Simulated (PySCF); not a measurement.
Geometry:
```json
{"atom": "In1", "x (Å)": "0.477", "y (Å)": "0.733", "z (Å)": "-2.031"}
{"atom": "S2", "x (Å)": "0.425", "y (Å)": "0.631", "z (Å)": "0.719"}
{"atom": "C3", "x (Å)": "0.963", "y (Å)": "-1.075", "z (Å)": "0.958"}
{"atom": "C4", "x (Å)": "-1.354", "y (Å)": "0.451", "z (Å)": "0.958"}
{"atom": "H5", "x (Å)": "0.464", "y (Å)": "-1.741", "z (Å)": "0.239"}
{"atom": "H6", "x (Å)": "0.759", "y (Å)": "-1.392", "z (Å)": "1.990"}
{"atom": "H7", "x (Å)": "2.046", "y (Å)": "-1.096", "z (Å)": "0.779"}
{"atom": "H8", "x (Å)": "-1.770", "y (Å)": "-0.271", "z (Å)": "0.240"}
{"atom": "H9", "x (Å)": "-1.566", "y (Å)": "0.138", "z (Å)": "1.990"}
{"atom": "H10", "x (Å)": "-1.802", "y (Å)": "1.438", "z (Å)": "0.780"}
{"atom": "H11", "x (Å)": "2.201", "y (Å)": "0.671", "z (Å)": "-2.245"}
{"atom": "H12", "x (Å)": "-0.390", "y (Å)": "2.228", "z (Å)": "-2.216"}
{"atom": "H13", "x (Å)": "-0.421", "y (Å)": "-0.767", "z (Å)": "-2.138"}
```

No solvent, one averaged value for each set of equivalent atoms, one computed conformer, scalar relativity only through the core potential. GIAO KT2/pcSseg-1 (def2-TZVP on In) shieldings; PBE0-D3(BJ)/def2-SVP geometry; PySCF 2.14.

References, each an isolated molecule treated in the same way: ¹³C (σref 183.22) and ¹H (σref 31.18) against TMS; ³³S (σref 518.69) against CS2.

```json
{"atoms": "H5/H6/H7/H8/H9/H10", "nucleus": "¹H", "count": "6", "δ (ppm)": "?"}
{"atoms": "C3/C4", "nucleus": "¹³C", "count": "2", "δ (ppm)": "25.6"}
{"atoms": "S2", "nucleus": "³³S", "count": "1", "δ (ppm)": "-64"}
{"atoms": "H11/H12/H13", "nucleus": "¹H", "count": "3", "δ (ppm)": "?"}
```

Question: Estimate the values marked ?.

Answer: 
- H11/H12/H13: 5.20 ppm, hydrogen on a In bonded to S
- H5/H6/H7/H8/H9/H10: 2.14 ppm, hydrogen on a carbon bonded to S

In is described by an effective core potential, so it has no shielding of its own here; spin–orbit effects on the atoms bonded to it, which can be large, are absent, and the values of these neighbours are rough. Shifts are as computed, not scaled to solution data. Of 1309 compounds with measured shifts, 239 miss one by over three times the rms of a fit or turn the order of signals round; such compounds aren't used in these exercises.

Timing: the KT2/pcSseg-1 In:def2-TZVP NMR shielding run behind this (13 atoms in its input) took 19 s on one thread of Arm Neoverse V2, with a peak memory of 0.84 GiB. The host was shared, so the time is rough.
